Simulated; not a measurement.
Born–Oppenheimer molecular dynamics of CH$_{6}$Sn (8 atoms, charge 0, multiplicity 1). It starts at the highest image of a converged band. Of that band: Neighbouring images differ by up to 1.5 eV, so the band resolves the path poorly. A vibrational analysis at the climbing image gives one clearly imaginary mode, 1234i cm⁻¹: a first-order saddle point.

These are results of an electronic-structure code, RKS CAM-B3LYP-D4/def2-SVP, not measurements.

| Item | Value |
| --- | --- |
| ensemble | NVE (velocity Verlet) |
| time step | 0.5 fs |
| steps asked | 200 |
| starting velocities drawn for | 300 K |
| seed | 5878 |

First frame:

```xyz
8
Properties=species:S:1:pos:R:3
Sn 0.320 0.027 -0.471
C 1.175 -0.005 1.857
H 0.226 -0.190 2.372
H 1.887 -0.812 2.067
H 1.586 0.972 2.133
H 1.871 0.067 0.235
H -0.667 1.366 -0.069
H -0.539 -1.425 -0.186
```

How far do the bonds stretch over the last three quarters of this one trajectory? (Pairs bonded in most of those frames.)


| bond | mean (Å) | spread (Å) | shortest | longest |
| --- | --- | --- | --- | --- |
| Sn1–H7 | 1.779 | 0.018 | 1.75 | 1.81 |
| Sn1–H8 | 1.785 | 0.054 | 1.70 | 1.86 |
| C2–H3 | 1.111 | 0.023 | 1.06 | 1.16 |
| C2–H4 | 1.110 | 0.030 | 1.05 | 1.18 |
| C2–H5 | 1.116 | 0.069 | 1.01 | 1.23 |
| C2–H6 | 1.164 | 0.137 | 0.93 | 1.36 |

Mean temperature of the second half: 2255 K. The conserved energy stayed within 1.7 meV per atom of its start (net change 0.36 meV per atom), so the integration is sound. The kinetic energy rose, since the run started high on the potential surface and went downhill. It ends in pieces (CH4 + H2Sn), so much of that is their flight and rotation, not heat. A run of 0.1 ps of so small a system gives no equilibrium averages. The orbitals stay closed-shell, which can raise the energy where a bond breaks towards radicals; this wasn't checked here.

Run time: 3.1 min on 2 threads of Intel(R) Xeon(R) 6975P-C (Granite Rapids) (shared host), peak memory 0.18 GiB.
